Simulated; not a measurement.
`C[C]1(F)[NH][AlH]1` + `C[SiH2]O` → `CO[SiH2]C` + `F[CH]1[NH][AlH]1`  (substitution at a C–C bond)

Gas-phase electronic energies from the program, PBE0-D4/def2-TZVP geometries. CBS: MP2 limit from def2 TZ/QZ plus the TZ coupled-cluster correction, frozen cores. This one scheme is used for every species. Functionals use def2-TZVPP. B3LYP here is the variant with VWN-RPA as its local correlation; programs differ in this. One conformer a species, not always the lowest.

CCSD(T)/CBS gives +18.3 kcal/mol.

Q: Another level gave +17.2 kcal/mol. Which?
A. MP2/def2-TZVPP
B. PBE/def2-TZVPP
C. B3LYP/def2-TZVPP
D. HF/def2-TZVPP

A: B. PBE 17.2, MP2/def2-TZVPP 19.1, B3LYP 16.0, HF/def2-TZVPP 14.7 kcal/mol.

Largest T1 diagnostic among the species: 0.015.

In def2-TZVPP, CCSD(T) changes the Hartree–Fock value by +3.0 kcal/mol (the triples alone add +0.4 kcal/mol) and MP2 changes it by +4.4 kcal/mol.

CCSD(T)/CBS has its own doubt, a few kJ/mol and more with outer-core shells, so smaller differences from it don't rank the levels.

Wall-clock times of runs on species here (7 to 12 atoms): PBE0-D4/def2-TZVPP single point (4 runs), 2.2 to 3 s each; PBE0-D4/def2-TZVP vibrational analysis (3 runs), 94 s to 2.1 min each. They ran on 2 to 4 threads of Arm Neoverse V2 or Intel Xeon Platinum 8259CL (where recorded). Some hosts were shared, and the program was a development build.
